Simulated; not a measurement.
Question: These are the eigenvalues of the occupied orbitals of an atom or ion with whole-number occupations (hartree). Calculated with a radial shooting solver on a logarithmic mesh with Libxc functionals: Dirac Kohn-Sham, BLYP, spin-unpolarised, spherical densities, finite nucleus; Fermi nuclear charge, rms radius of each element as measured or else 0.836 A^(1/3) + 0.57 fm.

1s1/2: -5494.392
2s1/2: -1069.750
2p1/2: -1037.234
2p3/2: -798.8249
3s1/2: -279.3082
3p1/2: -263.9785
3p3/2: -207.5858
3d3/2: -183.4760
3d5/2: -172.8150
4s1/2: -75.94630
4p1/2: -68.72766
4p3/2: -53.28319
4d3/2: -41.90959
4d5/2: -39.20095
4f5/2: -24.21132
4f7/2: -23.44995
5s1/2: -18.40795
5p1/2: -15.37725
5p3/2: -11.30221
5d3/2: -6.86959
5d5/2: -6.27055
6s1/2: -3.42726
6p1/2: -2.50336
6p3/2: -1.85538
5f5/2: -1.37642
5f7/2: -1.28588

Which element is it, and in what charge state? The configuration may be excited. Open shells, if any, fill j = l - 1/2 first.

Answer: Z = 102, nobelium, charge +3: No3+ in [Rn] 5f13. The list shows which subshells hold electrons but not how many an open one holds; the 1s level, -5494.4 hartree, gives Z - s = 104.8 by -(Z - s)^2/2, which with screening and relativity narrows Z to a few neighbours, and the depths of the outer levels then fix element, charge and occupations together.

Cost: the run behind this took 0.21 s of wall time on one thread (processor not recorded).
